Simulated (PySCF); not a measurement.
# Orbital energies, ionisation energy and electron affinity

Species: C3H12BPSi.
Cartesian coordinates in Å at the PBE0-D3(BJ)/def2-SVP level; atoms count from 1:
```
atom  x, y, z in Å
B1     3.839   -0.149    1.068
P2     2.372    0.953    1.295
Si3    0.591   -0.046    0.362
C4    -0.929    1.031    0.665
C5    -2.200    0.607   -0.074
C6    -2.699   -0.781    0.301
H7     3.713   -1.327    1.303
H8     4.923    0.320    0.823
H9     2.602    2.119    0.516
H10    0.765   -0.272   -1.108
H11    0.524   -1.373    1.044
H12   -1.101    1.060    1.756
H13   -0.651    2.060    0.380
H14   -2.994    1.346    0.129
H15   -2.022    0.652   -1.162
H16   -1.964   -1.563    0.050
H17   -3.632   -1.028   -0.228
H18   -2.898   -0.855    1.382
```

Level: CAM-B3LYP/def2-SVPD (PySCF). Frontier orbitals with their largest atomic shares (Löwdin; up to four atoms above 4 %):

```
orbital  ε (eV)                            main atoms
 HOMO−3  -10.80  Si3 16 %, B1 12 %, P2 12 %, H10 11 %
 HOMO−2  -10.28  Si3 20 %, P2 14 %, C4 14 %, H11 12 %
 HOMO−1   -9.69   P2 20 %, C4 19 %, Si3 19 %, B1 12 %
   HOMO   -8.40                                     ?
   LUMO   -0.51      B1 47 %, P2 23 %, H7 9 %, H8 8 %
 LUMO+1    1.08     Si3 19 %, C6 10 %, P2 9 %, C5 9 %
 LUMO+2    1.18   B1 37 %, Si3 17 %, P2 14 %, H9 11 %
```

Question: What vertical ionisation energy does ΔSCF give, and how far is −ε(HOMO) from it?

Answer: ΔSCF: 9.11 eV (879 kJ/mol; threshold wavelength 136 nm); ⟨S²⟩ of the doublet left behind is 0.756, against 0.75 for a pure doublet. −ε(HOMO) is 8.40 eV, 0.71 eV below it. For the exact functional −ε(HOMO) would equal the first vertical ionisation energy; CAM-B3LYP (range-separated hybrid) falls short of its own ΔSCF value by 8 %. Holes in the HOMO−1 and HOMO−2 were tried too where these lie within 1.2 eV of the HOMO; the lowest converged state counts.

Question: On which atoms does the HOMO lie?

Answer: P2 (three-coordinate phosphorus) 58 %, B1 (three-coordinate boron) 18 %, Si3 (SiH2 silicon) 10 %, H9 (P–H hydrogen) 6 %, so more than half of it is on one atom. The HOMO−1 lies 1.29 eV lower.

Question: And the vertical electron affinity, the fundamental gap, Mulliken's electronegativity and the hardness (with the factor ½)?

Answer: EA = -0.08 eV by ΔSCF (−ε(LUMO) = 0.51 eV); a negative value means that the added electron isn't bound at this geometry and level, and the number then depends on the basis. IE − EA = 9.19 eV against an orbital gap of 7.89 eV; (IE + EA)/2 = 4.51 eV; (IE − EA)/2 = 4.59 eV. Parr's electrophilicity index (IE + EA)²/[8(IE − EA)] is 1.11 eV.

Question: What total energies stand behind the ΔSCF value?

Answer: E(N) = -776.84668 Eh and E(N − 1) = -776.51186 Eh at the same geometry, 0.33482 Eh apart. With one more electron, E(N + 1) = -776.84369 Eh.

Question: With α = 110.5 au, estimate the like-pair dispersion coefficient by London's formula C6 = (3/4)α²I.

Answer: I = 0.3348 Eh, so C6 ≈ 3070 au; the Casimir–Polder integral at the same level gives 4250 au, 1.39 times as much.

Question: What kinetic energy would electrons from this vertical process carry with Lyman-α light (10.199 eV)?

Answer: 10.20 − 9.11 = 1.09 eV.

One conformer (not necessarily the lowest) at the PBE0-D3(BJ)/def2-SVP geometry, without solvent, vibrations or thermal averaging.

The TDDFT CAM-B3LYP/def2-SVPD run behind this (18 atoms in its input) took 2.7 min of wall time on one thread of Arm Neoverse V1, with a peak memory of 1.1 GiB. The host was shared with other jobs.
